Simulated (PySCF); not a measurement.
Computed with ωB97X-D3(BJ)/def2-TZVP // PBE0-D3(BJ)/def2-SVP (PySCF 2.14.0). Isolated molecules, 0 K electronic values unless said otherwise. Delta-SCF ions had no search for a lower state. 

Reference species (SMILES): `c1ccc2occc2c1` (neutral, multiplicity 1).

```
Item                                       Result
---------------------------------------  --------
hole reorganisation energy (four-point)  0.392 eV
HOMO–LUMO gap                             9.87 eV
vertical ionisation energy (Delta-SCF)    8.39 eV
```

Changed species: `Cn1ccc2ccccc21` (E = N(C); the reference has E = O).

Q: Give the shifts of the hole reorganisation energy (four-point), HOMO–LUMO gap and vertical ionisation energy (Delta-SCF).

A: the hole reorganisation energy (four-point) drops by 0.009 eV, to 0.383 eV; the HOMO–LUMO gap falls by 0.37 eV, to 9.50 eV; the vertical ionisation energy (Delta-SCF) falls by 0.72 eV, to 7.67 eV.
